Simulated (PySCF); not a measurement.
**Bonding in Ru(C5H4Me)(CO)2(OH)**

Compound: Ru(C5H4Me)(CO)2(OH), C8H8O3Ru (singlet state).
Cartesian coordinates in Å at the PBE0-D3(BJ)/def2-SVP level; atoms count from 1:
```
atom  x, y, z in Å
Ru1    0.512   -0.035   -0.814
C2    -0.770    0.049    1.061
C3    -2.257    0.174    1.107
C4    -0.015   -1.154    1.097
C5     1.372   -0.852    1.106
C6     1.495    0.581    1.083
C7     0.187    1.132    1.052
H8    -2.596    1.087    0.596
H9    -2.614    0.219    2.148
H10   -2.736   -0.686    0.620
H11   -0.437   -2.155    1.019
H12    2.188   -1.572    1.137
H13    2.426    1.145    1.108
H14   -0.059    2.193    1.054
C15    2.019    0.136   -1.883
O16    2.982    0.270   -2.491
C17   -0.489    1.057   -1.925
O18   -1.130    1.767   -2.560
O19   -0.122   -1.723   -1.731
H20   -0.094   -1.619   -2.687
```

Bond orders from the PBE0/pcSseg-1 (def2-TZVP on Ru) density (PySCF). Geometry: PBE0-D3(BJ)/def2-SVP; no solvent, vibrations or thermal averaging. Atoms past krypton carry effective core potentials; spin–orbit coupling is left out.

(1) Give the Mayer order of every bond between heavy atoms, beside its length.

## Answers

(1) 
```tsv
bond	length (Å)	Mayer order
Ru1–C2	2.274	0.361
Ru1–C4	2.276	0.330
Ru1–C5	2.257	0.401
Ru1–C6	2.223	0.417
Ru1–C7	2.224	0.404
Ru1–C15	1.855	1.173
Ru1–C17	1.852	1.174
Ru1–O19	2.023	0.843
C2–C3	1.493	1.111
C2–C4	1.421	1.188
C2–C7	1.445	1.075
C4–C5	1.420	1.208
C5–C6	1.438	1.113
C6–C7	1.419	1.203
C15–O16	1.147	2.188
C17–O18	1.148	2.179
```

Bonds between the same two heavy elements. C–Ru: lowest Ru1–C4 (0.330, 2.276 Å), highest Ru1–C17 and Ru1–C15 (1.174, 1.852 Å). C–C: lowest C2–C7 (1.075, 1.445 Å), highest C4–C5 (1.208, 1.420 Å); in 1 of the 15 pairs the longer bond (by over 0.003 Å) has the higher order (by 0.02 or more). C–O: all 2 within 0.02 of one another (2.179 to 2.188). Bonds named together lie within 0.004.

And the bonds to hydrogen?

C–H: 0.94 to 1.00 (7 bonds); H–O: 0.93 (1 bond).

Sum the orders of all bonds at each heavy atom with more than one neighbour.

Ru1 5.103, C2 3.735, C3 3.933, C4 3.723, C5 3.702, C6 3.716, C7 3.685, C15 3.361, C17 3.353, O19 1.772. Orders between atoms that aren't bonded are not in these sums.

Mayer orders depend on the basis set.

The run behind these numbers computed NMR shieldings as well. The run took 1.7 min wall (with the writing of density and orbital grids) on Arm Neoverse V2, one thread (shared host), and the process peaked at 1.5 GiB of memory.
